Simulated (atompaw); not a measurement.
## PBE PAW (atompaw) dataset for americium, scalar-relativistic all-electron reference.

```
Element                 : Am (Z = 95)
Generator               : atompaw 4.2.0.5
Type                    : PAW
Functional              : PBE
Relativity              : scalar-relativistic
Frozen core             : [Rn]
Valence charge          : 9
Reference configuration : 5f7 6d0.5 7s1.5 7p0
Partial waves           : 7s (bound): rc 2.90 bohr; 7s channel at 3.25 Ry: rc 3.00 bohr; 7p (bound, empty): rc 3.00 bohr; 7p channel at 2.35 Ry: rc 3.00 bohr; 6d (bound): rc 3.00 bohr; 6d channel at 5.2 Ry: rc 3.00 bohr; 5f (bound): rc 3.00 bohr; 5f channel at 2.25 Ry: rc 3.00 bohr
Local potential         : bessel scheme, radius 2.00 bohr
Core correction         : smooth core density matched at 1.90 bohr
Augmentation charge     : besselshape compensation charge, radius 2.75 bohr; PAW radius 3.00 bohr; waves and projectors: custom polynom2 7 10 vanderbiltortho
```

(1) Estimate the cutoffs (Ry, on a coarse ladder) from which the occupation-weighted sum of valence levels, in a spherical-Bessel basis at the reference potential, stays within 10 and 1 mRy of its value at 400 Ry.

(2) What does a ghost test show?

(3) Is the overlap operator S = 1 + Σ q|β⟩⟨β| positive definite (Bessel basis up to 400 Ry)?

(4) Which valence shell sets the plane-wave cutoff?

Results:

(1) 25 Ry and 45 Ry.

(2) Ghost state, extra bound levels that the all-electron valence spectrum of the same l lacks: p at -18.1 eV. A true bound ghost makes a file unfit for plane-wave use. The logarithmic derivative shows an extra or strongly shifted pseudo pole above the reference energy (s near 0.90 Ry).

(3) Yes: its lowest eigenvalue is 0.43 (s channel).

(4) 5f: its level needs 25 Ry to come within 1 mRy, against 15 Ry for 6d.

Time and hardware: the atompaw run behind this took 11 s on one thread (processor not recorded).
